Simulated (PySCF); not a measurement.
Isomers of C7H8 side by side.

PySCF, B3LYP/def2-SVPD, density fitting, gas phase; each molecule at its own PBE0-D3(BJ)/def2-SVP geometry, one conformer. Singlet excitations by full TDDFT with frozen cores, triplets by Tamm–Dancoff TDDFT and ionisation energies by ΔSCF, from the lowest of the holes tried. 

Reference: `C1=CC2(C=C1)CC2`, with HOMO energy -5.96 eV, LUMO energy -0.86 eV, lowest singlet excitation 4.67 eV, lowest triplet excitation 2.99 eV, mean polarisability 79.4 au and vertical ionisation energy 8.10 eV.

Changes against it:

```tsv
molecule	Δ electronic energy (kcal/mol)	Δ HOMO energy (eV)	Δ LUMO energy (eV)	Δ lowest singlet excitation (eV)	Δ lowest triplet excitation (eV)	Δ mean polarisability (au)	Δ vertical ionisation energy (eV)
C1=CC=CCC=C1	-11.6	-0.26	-0.39	-0.18	0.00	+3.3	+0.16
C1=C[C@H]2C=C[C@@H]1C2	+9.5	-0.32	+0.25	+0.21	+0.50	-6.5	+0.35
C[C@@]12C=C[C@H]3[C@@H]1[C@H]32	+32.7	-0.08	+0.82	+0.79	+0.60	-5.9	+0.18
```

Rows whose labels were lost:

| row | Δ electronic energy (kcal/mol) | Δ HOMO energy (eV) | Δ LUMO energy (eV) | Δ lowest singlet excitation (eV) | Δ lowest triplet excitation (eV) | Δ mean polarisability (au) | Δ vertical ionisation energy (eV) |
| --- | --- | --- | --- | --- | --- | --- | --- |
| P | +28.4 | -0.27 | +1.50 | +1.28 | +2.88 | -10.6 | +0.36 |
| Q | -46.1 | -0.80 | +0.42 | +0.62 | +1.11 | +2.0 | +0.72 |

Task: Which row belongs to which of `C1[C@H]2[C@@H]3[C@H]2[C@@H]2[C@H]1[C@H]32` and `Cc1ccccc1`?

Result: P = `C1[C@H]2[C@@H]3[C@H]2[C@@H]2[C@H]1[C@H]32` and Q = `Cc1ccccc1`. P and Q are told apart most clearly by the electronic energy (+28.4 against -46.1 kcal/mol).

Task: Which row has the smallest HOMO–LUMO gap and which the largest, and does the HOMO or the LUMO shift more there?

Result: Smallest, counted from the reference: `C1=CC=CCC=C1`, -0.13 eV (HOMO -0.26, LUMO -0.39), the larger shift being that of the LUMO. Largest: P, +1.77 eV (HOMO -0.27, LUMO +1.50), the larger shift being that of the LUMO.

Timing: 6 timed runs behind this (TDDFT B3LYP/def2-SVPD; inputs of 15 atoms) took 54 to 92 s of wall time each (median 81 s), on one thread of Intel Xeon Platinum 8488C (where recorded). Some hosts were shared, so the times are rough.
